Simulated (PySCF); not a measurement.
C2H2Cl2, charge +1, doublet, geometry from GFN2-xTB (a state made from the parent by changing its charge; the spin is typed, not shown lowest). Base run: PBE0/6-31G* in PySCF.

PySCF was given this input:
```python
from pyscf import gto, scf, dft, solvent

mol = gto.Mole()
mol.atom = '''
    Cl    2.078139    0.337168    0.031689
    C     0.579984   -0.371882   -0.001171
    C    -0.579984    0.371882    0.001171
    Cl   -2.078139   -0.337168   -0.031689
    H     0.545894   -1.459579   -0.024951
    H    -0.545894    1.459579    0.024951
'''
mol.basis = '6-31g*'
mol.charge = 1
mol.spin = 1
mol.verbose = 4
mol.build()

mf = dft.UKS(mol)
mf.xc = 'pbe0'
mf.kernel()
```

The base run was repeated with changes; each row names its change, and settings that it needs were set with it.

```csv
change,ΔE vs base (kcal/mol)
base,0.000
model = IEF-PCM; solvent = chloroform,-47.68
model = IEF-PCM; solvent = tetrahydrofuran; r_probe = 0.5,-42.74
model = C-PCM; solvent = tetrahydrofuran,-52.60
model = IEF-PCM; solvent = water,-60.10
model = COSMO; solvent = tetrahydrofuran,-49.24
model = IEF-PCM; solvent = tetrahydrofuran; vdw_scale = 1.1,-57.35
model = IEF-PCM; solvent = tetrahydrofuran; lebedev_order = 11,-52.21
model = IEF-PCM; solvent = tetrahydrofuran,-52.49
model = ddCOSMO; solvent = tetrahydrofuran,-49.95
model = IEF-PCM; solvent = tetrahydrofuran; vdw_scale = 1.0,-64.3
model = IEF-PCM; solvent = tetrahydrofuran; vdw_scale = 1.4,-45.69
```

The base is the gas phase, so ΔE is the electrostatic part of solvation at a fixed geometry, without cavity and dispersion terms.

Open shells are given as the SCF converged; they aren't shown to be the lowest states, and a large step between rows can be another state.
